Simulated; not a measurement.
The numbers below are computed, except where a source is named.
Species: the lanthanum ion La3+. Configuration: [Xe].

Code: a radial shooting solver on a logarithmic mesh with Libxc functionals. Model: scalar-relativistic Kohn-Sham, SCAN, spin-polarised, spherical densities, finite nucleus; meta-GGA in the generalised Kohn-Sham scheme; Fermi nuclear charge, rms radius 4.855 fm.

Energy parts (eV):
part                      energy
total                 -231111.13
kinetic                244459.28
electron-nucleus      -557983.46
Hartree                 87953.92
exchange-correlation    -5540.87

Orbitals (lengths in bohr, moments of r in powers of bohr; <r^-3> diverges for s and p1/2; r(90%) holds 90 % of the orbital's charge):
\begin{tabular}{lrrrrrr}
orbital & occ. & eigenvalue (eV) & <r^4> & r(90%) & <r^2> & <r^-3> \\ \hline
1s & 2 & -38836.15 & 1.921e-06 & 0.0452 & 0.0008540 & - \\
2s & 2 & -6221.703 & 0.0003185 & 0.166 & 0.01361 & - \\
2p & 6 & -5574.759 & 0.0002329 & 0.153 & 0.01084 & 7489 \\
3s & 2 & -1357.338 & 0.01299 & 0.418 & 0.09254 & - \\
3p & 6 & -1149.104 & 0.01363 & 0.424 & 0.09274 & 1490 \\
3d & 10 & -850.7090 & 0.01148 & 0.407 & 0.07973 & 203.7 \\
4s & 2 & -295.5851 & 0.3383 & 0.938 & 0.4825 & - \\
4p & 6 & -227.4491 & 0.4453 & 1.01 & 0.5456 & 314.8 \\
4d & 10 & -128.7135 & 0.7633 & 1.15 & 0.6837 & 35.45 \\
5s & 2 & -62.7100 & 10.40 & 2.21 & 2.682 & - \\
5p & 6 & -45.2729 & 17.58 & 2.53 & 3.455 & 48.43 \\
\end{tabular}

The highest occupied level is 5p at -45.273 eV. The density falls to 0.001 e/bohr^3 at r = 3.49 bohr.

Run on one thread of a shared host, so times are rough (Arm Neoverse N1): 0.31 s of CPU time, 0.31 s wall, 15 iterations on 2213 mesh points.
